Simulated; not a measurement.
Reactions of CH$_{7}$BN$_{2}$S, SMILES `NBC(N)S`.

Program: an electronic-structure code. Geometries: PBE0-D4/def2-TZVP. ΔE: electronic, gas phase. CCSD(T)/CBS adds triple-zeta CCSD(T) − MP2 to the extrapolated MP2 energy (def2 sets, frozen cores). This one scheme is used for every species. DFT in def2-TZVPP. Each species was taken in one conformer, which may not be the lowest.

```
                         reaction  CCSD(T)/CBS(def2) (kJ/mol)
 `NBC(N)S` + HCl → `NBCl` + `NCS`                         -89
  `NBC(N)S` + H₂S → `NBS` + `NCS`                         -65
    `NBC(N)S` + H₂ → `NCS` + `BN`                         -19
`NBC(N)S` + `PS` → `NBPS` + `NCS`                           ?
`NBC(N)S` + NH₃ → `NC(N)S` + `BN`                          45
```

**Question.** Fill in the missing values. (Estimate.)

**Answer.** The calculation gave: `NBC(N)S` + `PS` → `NBPS` + `NCS`: -5.2 kJ/mol.

Largest T1 diagnostic: 0.014, for `NBPS`.

Wall times of runs on species here: PBE0-D4/def2-TZVP vibrational analysis (12 runs), 0.15 s to 2.5 min each. They ran on 2 to 4 threads of various AMD EPYC and Arm Neoverse processors (where recorded). Some shared hosts; development build.
